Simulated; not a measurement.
All-electron atom: the nitrogen ion N4+ in [He] 2s1.

Calculated with a radial shooting solver on a logarithmic mesh with Libxc functionals: scalar-relativistic Kohn-Sham, Wu-Cohen GGA, spin-polarised, spherical densities, finite nucleus; open shells are filled with parallel spins first; Fermi nuclear charge, rms radius 2.5582 fm.

Energy parts (eV):
total: -1313.162
kinetic: 1313.218
electron-nucleus: -2803.844
Hartree: 301.748
exchange-correlation: -124.284

Orbitals (lengths in bohr, moments of r in powers of bohr):
| orbital | occ. | eigenvalue (eV) | <r> | <r^4> | <1/r> |
|---|---|---|---|---|---|
| 1s up | 1 | -479.5655 | 0.2285 | 0.01296 | 6.663 |
| 1s down | 1 | -478.2009 | 0.2283 | 0.01283 | 6.662 |
| 2s up | 1 | -89.4340 | 1.048 | 2.758 | 1.395 |

The highest occupied level is 2s up at -89.434 eV. Spin moment in Bohr magnetons: 1. Summed over all electrons, <r^2> = 1.423 bohr^2, which gives a Langevin (diamagnetic) susceptibility term of -1.13 x 10^-6 cm^3/mol. The electron density at the nucleus is 210.7 e/bohr^3 (large components only). For comparison, the ionisation energy in NIST's Atomic Spectra Database is 97.890 eV (measured). In exact Kohn-Sham theory the highest level is minus the ionisation energy, but local and semilocal functionals leave it too shallow, through self-interaction and a potential that decays too fast; potentials with the right tail come closer. The spin density at the nucleus is 8.822 e/bohr^3 (1s 0.097, 2s 8.725). The density falls to 0.001 e/bohr^3 at r = 2.14 bohr.

Timing: the run behind this took 0.09 s (wall time) on one thread (processor not recorded).
